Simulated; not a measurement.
Polarisabilities and homonuclear dispersion coefficients (atomic units). Level of theory: scalar-relativistic Kohn-Sham, LB94 model potential, spin-unpolarised, spherical densities, finite nucleus; Fermi nuclear charge, rms radius of each element as measured or else 0.836 A^(1/3) + 0.57 fm (a radial shooting solver on a logarithmic mesh with Libxc functionals). Response by self-consistent Sternheimer equations with the Hartree and adiabatic LDA kernel, the relativistic mass of each level held fixed and spin-orbit coupling left out. For heavy and open-shell atoms this level of theory can miss by tens of per cent. "Uncoupled" leaves out the induced potential. Quadrupole and octupole values are given only where no p, d or f shell is open.

species,configuration,alpha1 (bohr^3),"alpha1, uncoupled",alpha2 (bohr^5),alpha3 (bohr^7),C6,C8,recommended alpha1
Bk,[Rn] 5f9 7s2,91.00,167.2,-,-,1204,-,125 +/- 25
Pb,[Hg] 6p2,49.19,73.47,-,-,523.5,-,47 +/- 3
Ra,[Rn] 7s2,168.4,284.9,5078,108500,2903,373700,246 +/- 4
Yb2+,[Xe] 4f14,6.750,15.70,15.26,142.3,34.12,446.9,-
Am,[Rn] 5f7 7s2,100.3,194.7,-,-,-,-,131 +/- 25
Be,[He] 2s2,42.85,81.52,342.3,5033,250.1,12410,37.74 +/- 0.03
Eu,[Xe] 4f7 6s2,129.3,235.3,-,-,1811,-,184 +/- 20
At+,[Hg] 6p4,22.79,37.07,-,-,223.0,-,-
Es2+,[Rn] 5f11,9.817,24.10,-,-,71.21,-,-

Recommended values: Schwerdtfeger and Nagle, table of static dipole polarisabilities (2023 update), measured or computed.

Beside tabulated values, note that spin-unpolarised runs miss the spin-polarisation part of the exchange energy of open shells.

Cost: 9 timed runs behind this took 0.12 to 1.4 s of wall time each (median 1.2 s), on one thread (processor not recorded).
